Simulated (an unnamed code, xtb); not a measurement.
Ranking isomers of C5H9NSi

3 gas-phase structures of C5H9NSi, from a drawn sample of its isomers (lower ones may exist). Each was relaxed with GFN2-xTB; where two conformers were screened, the lower at r2SCAN-D4/def2-SVP is listed:

A. `Cc1cccn1[SiH3]`, a singlet
B. `C#C[C@@H]1CN[SiH2]C1`, a singlet
C. `CC[Si@@H]1C=CC=N1`, a singlet

Estimate their order in r2SCAN-D4/def2-SVP energy at these geometries, lowest first.

Calculated order at r2SCAN-D4/def2-SVP: A (0.000), C (0.704), B (1.819) eV.

Energies above the lowest of each column, in eV; the last columns are at B3LYP-D3(BJ)/def2-SVP geometries:

```csv
structure,GFN2-xTB,HF/STO-3G,r2SCAN-D4/def2-SVP,B3LYP-D3(BJ)/def2-SVP,CCSD(T)/def2-SVP + ΔMP2/def2-TZVPP
A,0.000,0.000,0.000,0.000,0.000
C,2.225,0.548,0.704,0.641,0.374
B,2.189,1.484,1.819,1.748,1.411
```

Every level run on A puts it lowest or level with the lowest. Flexible structures stand in one conformer each, not always the lowest. The ΔMP2 step shifts differences by up to 0.215 eV, which makes them less sure. ΔMP2 is the change of the MP2 energy from the smaller to the larger basis.

Programs: unnamed code, xtb 6.7.1.

Wall times with 16 atoms in the input: unnamed code (15 runs), 0.16 to 23 s each. They ran on 4 threads of Arm Neoverse V2. The times give a sense of scale. The hosts were shared, and the unnamed code was a development build.
